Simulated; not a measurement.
`B1C=C[SiH2]1`, 9 atoms. The species carries charge 0 and has multiplicity 1. All runs use 2 threads of an Arm Neoverse V2 on a shared host. Correlated methods freeze the cores.

(1) Give the basis size and wall time and peak host memory of each of these runs. RKS PBE0-D4/def2-TZVP relaxation (21 steps); RKS PBE0-D4/def2-TZVP frequencies; RKS B2PLYP (frozen core)/def2-TZVPP energy; direct RPA on PBE orbitals/def2-TZVPP energy; RKS PBE0-D4/def2-QZVPP energy; RHF-CCSD(T)/def2-SVP energy; RKS ωB97M-V/def2-QZVPP energy; RHF-CCSD(T)/def2-TZVPP energy; RHF-MP2/def2-QZVPP energy; RKS r2SCAN0-D4/def2-TZVPP energy; RKS ωB97M-V/def2-SVP energy; RKS PBE0-D4/def2-SVP energy. (Estimate.)

Results:

(1) The calculation gave: Other jobs shared the machine, so times are rough.

```json
{"level": "RKS PBE0-D4/def2-SVP", "job": "energy", "functions": "85", "wall time": "0.9 s", "peak host memory (GiB)": "0.15"}
{"level": "RHF-CCSD(T)/def2-SVP", "job": "energy", "functions": "85", "wall time": "1.8 s", "peak host memory (GiB)": "0.26"}
{"level": "RKS ωB97M-V/def2-SVP", "job": "energy", "functions": "85", "wall time": "3.7 s", "peak host memory (GiB)": "0.22"}
{"level": "RKS r2SCAN0-D4/def2-TZVPP", "job": "energy", "functions": "205", "wall time": "3.8 s", "peak host memory (GiB)": "0.39"}
{"level": "direct RPA on PBE orbitals/def2-TZVPP", "job": "energy", "functions": "205", "wall time": "3.9 s", "peak host memory (GiB)": "0.4"}
{"level": "RKS B2PLYP (frozen core)/def2-TZVPP", "job": "energy", "functions": "205", "wall time": "4.5 s", "peak host memory (GiB)": "0.43"}
{"level": "RKS PBE0-D4/def2-QZVPP", "job": "energy", "functions": "391", "wall time": "6 s", "peak host memory (GiB)": "1"}
{"level": "RHF-MP2/def2-QZVPP", "job": "energy", "functions": "391", "wall time": "15 s", "peak host memory (GiB)": "1.8"}
{"level": "RKS ωB97M-V/def2-QZVPP", "job": "energy", "functions": "391", "wall time": "16 s", "peak host memory (GiB)": "1.2"}
{"level": "RHF-CCSD(T)/def2-TZVPP", "job": "energy", "functions": "205", "wall time": "40 s", "peak host memory (GiB)": "2.6"}
{"level": "RKS PBE0-D4/def2-TZVP", "job": "relaxation (21 steps)", "functions": "160", "wall time": "55 s", "peak host memory (GiB)": "0.33"}
{"level": "RKS PBE0-D4/def2-TZVP", "job": "frequencies", "functions": "160", "wall time": "98 s", "peak host memory (GiB)": "0.33"}
```
